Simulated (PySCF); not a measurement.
**SiGeH7NO**

The system: SiGeH7NO, a small molecule; neutral, singlet. The structure, one conformer, was relaxed in the gas phase by PBE0-D3(BJ)/def2-SVP. No frequency run checks that it is a minimum.

SMILES: [OH][GeH2][NH][SiH3]

```xyz
11

Ge   -1.054   -0.940    0.001
N     0.694   -0.396   -0.015
Si    1.307    1.137   -0.560
O    -2.008   -0.024    1.195
H    -1.032   -2.441    0.350
H    -1.737   -0.597   -1.324
H     1.343   -1.026    0.446
H     0.236    1.761   -1.392
H     1.654    2.079    0.553
H     2.545    0.955   -1.382
H    -1.616   -0.042    2.074
```
Atoms count from 1 in this order.

Shieldings: GIAO PBE0/pcSseg-2. Shifts are against computed references at the same level: H TMS (σ 31.24 ppm), Si TMS (σ 341.3 ppm). Core levels by delta-SCF with SCAN, pcX-2 on the ionised atom and pcseg-1 elsewhere, spin-free X2C (2p3/2 is the spin-free 2p value less a third of a first-order spin-orbit splitting); from the vacuum level, for chosen atoms.

Task: Give the shieldings and core levels atom by atom.

Result: 
| atoms | bonded to | σ (ppm) | δ (ppm) | core level (eV) |
| --- | --- | --- | --- | --- |
| Ge1 | 1 N + 1 O + 2 H | 1346.0 | - | - |
| N2 | 1 Ge + 1 Si + 1 H | 235.0 | - | 1s 404.17 |
| Si3 | 1 N + 3 H | 392.0 | -50.7 | 2p3/2 107.02 |
| O4 | 1 Ge + 1 H | 280.4 | - | 1s 537.85 |
| H5 | 1 Ge | 25.83 | 5.41 | - |
| H6 | 1 Ge | 26.13 | 5.12 | - |
| H7 | 1 N | 30.71 | 0.54 | - |
| H8 H9 H10 | 1 Si | 26.40 | 4.85 | - |
| H11 | 1 O | 31.00 | 0.24 | - |

Values are those of this one static structure, with the three H of a rotating XH3 group averaged; atoms that internal rotation interchanges would show their mean in an NMR spectrum.

Task: By CAM-B3LYP/def2-SVPD (TDDFT singlets, Tamm-Dancoff triplets, ionisation by delta-SCF), where does absorption start, and what does vertical ionisation take?

Result: The lowest singlet lies at 6.31 eV (f 0.016), the strongest of the first 6 at 7.15 eV (f 0.073), the lowest triplet at 5.92 eV; vertical ionisation takes 9.68 eV.

Shieldings and excitations lack spin-orbit coupling, which matters at and next to atoms heavier than Zn.

Time and hardware: 3 timed runs behind this (inputs of 11 atoms) needed 16 to 75 s of wall time each, on one thread of Arm Neoverse V2. Among them: PBE0/pcSseg-2 NMR shielding, 49 s; TDDFT CAM-B3LYP/def2-SVPD, 75 s. The times give a sense of scale, and aren't a controlled comparison. The hosts were shared, so the times are rough.
